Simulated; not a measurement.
Neutral roentgenium, configuration [Rn] 5f14 6d10 7s1 (a chosen configuration; the ground configuration is not known).

Calculated with a radial shooting solver on a logarithmic mesh with Libxc functionals: scalar-relativistic Kohn-Sham, PBE, spin-polarised, spherical densities, point nucleus; open shells are filled with parallel spins first (spin-orbit coupling, left out, can overturn this in heavy ions).

Energy parts (eV):
part                       energy
total                 -1249657.03
kinetic                1671077.80
electron-nucleus      -3348178.05
Hartree                 445756.29
exchange-correlation    -18313.07

Orbitals (lengths in bohr, moments of r in powers of bohr; <r^-3> diverges for s and p1/2; r(max) is where P^2 peaks):
| orbital | occ. | eigenvalue (eV) | <r^-3> | <r^2> | r(max) | <1/r> |
|---|---|---|---|---|---|---|
| 1s up | 1 | -188950.9 | - | 0.0001430 | 0.005326 | 187.6 |
| 1s down | 1 | -188950.8 | - | 0.0001430 | 0.005326 | 187.6 |
| 2s up | 1 | -38301.35 | - | 0.002086 | 0.03465 | 44.08 |
| 2s down | 1 | -38301.34 | - | 0.002086 | 0.03465 | 44.08 |
| 2p up | 3 | -28724.46 | 111500 | 0.002181 | 0.03225 | 30.99 |
| 2p down | 3 | -28724.46 | 111500 | 0.002181 | 0.03225 | 30.99 |
| 3s up | 1 | -10225.07 | - | 0.01361 | 0.1004 | 15.64 |
| 3s down | 1 | -10225.07 | - | 0.01361 | 0.1004 | 15.64 |
| 3p up | 3 | -7672.863 | 29240 | 0.01640 | 0.1093 | 12.12 |
| 3p down | 3 | -7672.856 | 29240 | 0.01640 | 0.1093 | 12.12 |
| 3d up | 5 | -6141.103 | 2591 | 0.01400 | 0.09051 | 10.92 |
| 3d down | 5 | -6141.097 | 2591 | 0.01400 | 0.09051 | 10.92 |
| 4s up | 1 | -2898.461 | - | 0.06091 | 0.2228 | 6.814 |
| 4s down | 1 | -2898.451 | - | 0.06091 | 0.2228 | 6.814 |
| 4p up | 3 | -2074.943 | 8453 | 0.07746 | 0.2499 | 5.501 |
| 4p down | 3 | -2074.931 | 8453 | 0.07746 | 0.2499 | 5.501 |
| 4d up | 5 | -1491.973 | 705.3 | 0.08358 | 0.2527 | 4.923 |
| 4d down | 5 | -1491.961 | 705.3 | 0.08358 | 0.2527 | 4.923 |
| 4f up | 7 | -946.5144 | 165.4 | 0.07579 | 0.2131 | 4.565 |
| 4f down | 7 | -946.5027 | 165.4 | 0.07579 | 0.2131 | 4.565 |
| 5s up | 1 | -739.3766 | - | 0.2361 | 0.4450 | 3.213 |
| 5s down | 1 | -739.3634 | - | 0.2361 | 0.4450 | 3.213 |
| 5p up | 3 | -467.1678 | 2392 | 0.3190 | 0.5110 | 2.611 |
| 5p down | 3 | -467.1513 | 2392 | 0.3189 | 0.5110 | 2.612 |
| 5d up | 5 | -256.1568 | 175.4 | 0.4114 | 0.5626 | 2.227 |
| 5d down | 5 | -256.1320 | 175.4 | 0.4114 | 0.5625 | 2.227 |
| 5f up | 7 | -62.9975 | 29.25 | 0.6218 | 0.6258 | 1.779 |
| 5f down | 7 | -62.9675 | 29.25 | 0.6215 | 0.6258 | 1.779 |
| 6s up | 1 | -127.3843 | - | 0.9979 | 0.8868 | 1.447 |
| 6s down | 1 | -127.3576 | - | 0.9975 | 0.8869 | 1.447 |
| 6p up | 3 | -56.0611 | 457.5 | 1.615 | 1.085 | 1.095 |
| 6p down | 3 | -55.9862 | 458.8 | 1.609 | 1.085 | 1.097 |
| 6d up | 5 | -6.5089 | 16.53 | 4.144 | 1.449 | 0.6998 |
| 6d down | 5 | -6.1185 | 16.91 | 4.087 | 1.442 | 0.7058 |
| 7s up | 1 | -8.7717 | - | 7.401 | 2.143 | 0.4987 |
| 7s down | 0 | -8.1461 | - | 7.495 | 2.136 | 0.4978 |

The highest occupied level is 6d down at -6.119 eV. The configuration is held as typed, so some empty levels lie below it. Spin moment in Bohr magnetons: 1. The density falls to 0.001 e/bohr^3 at r = 4.35 bohr. Summed over all electrons, <r^2> = 78.19 bohr^2, which gives a Langevin (diamagnetic) susceptibility term of -61.9 x 10^-6 cm^3/mol.

Run time: the calculation behind this took 3 s of wall time on one thread (processor not recorded).
